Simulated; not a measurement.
Input (B3LYP-D3(BJ)/def2-TZVP):

Input:
```yaml
crystal:
  periodic: [false, false, false]
  atoms:
    - {symbol: C, position_ang: [0.03515385, 0.01214620, -0.94853809]}
    - {symbol: I, position_ang: [1.58085182, -0.04288915, 0.49132610]}
    - {symbol: I, position_ang: [-1.63280444, 0.03296858, 0.48859325]}
basis:
  gaussian:
    orbitals: def2-TZVP
hamiltonian:
  xc: b3lyp
  dispersion: d3bj
relax: {f_tol: 0.002, max_steps: 150}
```

Output:

```
Functional definition: B3LYP
integrals: 0.05 GiB planned
1002 factors; their error is unknown
mean field: 0.49 GiB planned
mean field evaluation 1: about -17238.5478 eV, gradient 2.8e1 eV
mean field evaluation 2: about -17227.9835 eV, gradient 6.3e1 eV
mean field evaluation 4: about -17240.4995 eV, gradient 4.4e0 eV
mean field evaluation 8: about -17240.5573 eV, gradient 1.4e-1 eV
mean field evaluation 16: about -17241.0031 eV, gradient 5.4e-4 eV
mean field -17241.00314103 eV, -633.5951790613 hartree, gradient 2.1e-5 eV, S^2 0.000000; 0 other end points of the search recorded, 0 dependent functions left out
the calculation of the forces begins
reference -17241.00334069 eV, -633.5951863985 hartree; 28, 28 occupied and 103, 103 virtual orbitals, 1002 factors
relax step   1: F+E_penalty+E_count = -17241.21583151 eV  Δ(F+E_penalty+E_count) = +0.000e0 eV  max|allowed force component| = 1.591e0 eV/Å  Δτ_max = 0.0000 Å  (33 SCF iters, accepted)
these checks for a lower state are left out or cut short: starts, cluster_reference, orbital_swaps, neighbouring_geometries, increment
integrals: 0.05 GiB planned
1002 factors; their error is unknown
mean field: 0.49 GiB planned
mean field -17241.33218462 eV, -633.6072711902 hartree, gradient 8.6e-6 eV, S^2 0.000000; 0 other end points of the search recorded, 0 dependent functions left out
the calculation of the forces begins
reference -17241.33238620 eV, -633.6072785982 hartree; 28, 28 occupied and 103, 103 virtual orbitals, 1002 factors
relax step   2: F+E_penalty+E_count = -17241.53518393 eV  Δ(F+E_penalty+E_count) = -3.194e-1 eV  max|allowed force component| = 5.126e-1 eV/Å  Δτ_max = 0.1950 Å  (41 SCF iters, accepted)
these checks for a lower state are left out or cut short: starts, cluster_reference, orbital_swaps, neighbouring_geometries, increment
integrals: 0.05 GiB planned
1002 factors; their error is unknown
mean field: 0.49 GiB planned
mean field evaluation 32: about -17240.8709 eV, gradient 1.5e-1 eV
mean field -17241.31798502 eV, -633.6067493644 hartree, gradient 2.5e-5 eV, S^2 0.000000; 0 other end points of the search recorded, 0 dependent functions left out
the calculation of the forces begins
reference -17241.31818452 eV, -633.6067566959 hartree; 28, 28 occupied and 103, 103 virtual orbitals, 1002 factors
relax step   3: F+E_penalty+E_count = -17241.52441216 eV  Δ(F+E_penalty+E_count) = +1.077e-2 eV  max|allowed force component| = 7.437e-1 eV/Å  Δτ_max = 0.0653 Å  (35 SCF iters, rejected (line search))
these checks for a lower state are left out or cut short: starts, cluster_reference, orbital_swaps, neighbouring_geometries, increment
integrals: 0.05 GiB planned
1002 factors; their error is unknown
mean field: 0.49 GiB planned
mean field -17241.35128306 eV, -633.6079730448 hartree, gradient 1.2e-5 eV, S^2 0.000000; 0 other end points of the search recorded, 0 dependent functions left out
the calculation of the forces begins
reference -17241.35148364 eV, -633.6079804158 hartree; 28, 28 occupied and 103, 103 virtual orbitals, 1002 factors
relax step   4: F+E_penalty+E_count = -17241.55601772 eV  Δ(F+E_penalty+E_count) = -2.083e-2 eV  max|allowed force component| = 3.203e-2 eV/Å  Δτ_max = 0.0319 Å  (36 SCF iters, accepted)
these checks for a lower state are left out or cut short: starts, cluster_reference, orbital_swaps, neighbouring_geometries, increment
integrals: 0.05 GiB planned
1002 factors; their error is unknown
mean field: 0.49 GiB planned
mean field -17241.35102718 eV, -633.6079636413 hartree, gradient 2.3e-5 eV, S^2 0.000000; 0 other end points of the search recorded, 0 dependent functions left out
the calculation of the forces begins
reference -17241.35122772 eV, -633.6079710112 hartree; 28, 28 occupied and 103, 103 virtual orbitals, 1002 factors
relax step   5: F+E_penalty+E_count = -17241.55610958 eV  Δ(F+E_penalty+E_count) = -9.186e-5 eV  max|allowed force component| = 1.581e-2 eV/Å  Δτ_max = 0.0062 Å  (36 SCF iters, accepted)
these checks for a lower state are left out or cut short: starts, cluster_reference, orbital_swaps, neighbouring_geometries, increment
integrals: 0.05 GiB planned
1002 factors; their error is unknown
mean field: 0.49 GiB planned
mean field -17241.35121814 eV, -633.6079706590 hartree, gradient 2.3e-5 eV, S^2 0.000000; 0 other end points of the search recorded, 0 dependent functions left out
the calculation of the forces begins
reference -17241.35141870 eV, -633.6079780296 hartree; 28, 28 occupied and 103, 103 virtual orbitals, 1002 factors
relax step   6: F+E_penalty+E_count = -17241.55615593 eV  Δ(F+E_penalty+E_count) = -4.635e-5 eV  max|allowed force component| = 5.726e-4 eV/Å  Δτ_max = 0.0024 Å  (36 SCF iters, accepted)
integrals: 0.05 GiB planned
1002 factors; their error is unknown
mean field: 0.49 GiB planned
mean field evaluation 64: about -17240.9030 eV, gradient 5.0e-4 eV
mean field -17241.35121814 eV, -633.6079706590 hartree, gradient 2.2e-5 eV, S^2 0.000000; 1 other end points of the search recorded, 0 dependent functions left out
the calculation of the forces begins
reference -17241.35141870 eV, -633.6079780296 hartree; 28, 28 occupied and 103, 103 virtual orbitals, 1002 factors
Total energy: -17241.55635649 eV, -633.6155093544 hartree
Atom 0 at     0.000753     0.010658    -0.770167 Å, force     0.000439    -0.000007    -0.000253 eV/Å
Atom 1 at     1.741889    -0.045699     0.414542 Å, force     0.000134    -0.000003    -0.000017 eV/Å
Atom 2 at    -1.759441     0.037266     0.387005 Å, force    -0.000573     0.000010     0.000270 eV/Å
Dipole moment:    -0.002204    -0.003336     0.262759 e Å
```
